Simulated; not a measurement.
Cl2Zn (SMILES [Cl][Zn][Cl]), singlet, at a GFN2-xTB geometry (such geometries of metal compounds can be far from the true shape). Base run: PBE0/pcseg-1.

The program was given this input:
Input:
```yaml
crystal:
  periodic: [false, false, false]
  atoms:
    - {symbol: Zn, position_ang: [0.10825094, 0.38059368, 0.21210131]}
    - {symbol: Cl, position_ang: [1.30904056, -0.00597581, -1.49586408]}
    - {symbol: Cl, position_ang: [-1.50007163, -0.66566009, 1.12156766]}
basis:
  gaussian:
    orbitals: pcseg-1.json
hamiltonian:
  xc: pbe0
```
The basis file holds pcseg-1 in the JSON format of the Basis Set Exchange.

The base run was repeated with changes; each row names its change, and settings that it needs were set with it.

| change | ΔE vs base (kcal/mol) | <S^2> |
|---|---|---|
| base | 0.000 | 0.000 |
| reference = unrestricted | 0.000 | 0.000 |
| charge = 1; multiplicity = 4 | 362.5 | 3.757 |
| charge = 2; multiplicity = 1 | 692.9 | 0.000 |
| charge = 0; multiplicity = 5 | 307.8 | 6.007 |
| charge = 1; multiplicity = 2 | 257.4 | 0.756 |
| charge = 0; multiplicity = 3; reference = restricted open-shell | 104.9 | 2.000 |
| charge = 0; multiplicity = 3 | 103.8 | 2.006 |
| charge = -1; multiplicity = 2 | -24.96 | 0.752 |

All states are at the same geometry, so the differences are vertical. Another spin state of an ion may lie lower. Anions depend strongly on diffuse functions, and one that lies above the neutral species isn't bound at this level. A row whose <S^2> is well above S(S+1) is a mixture of spin states.
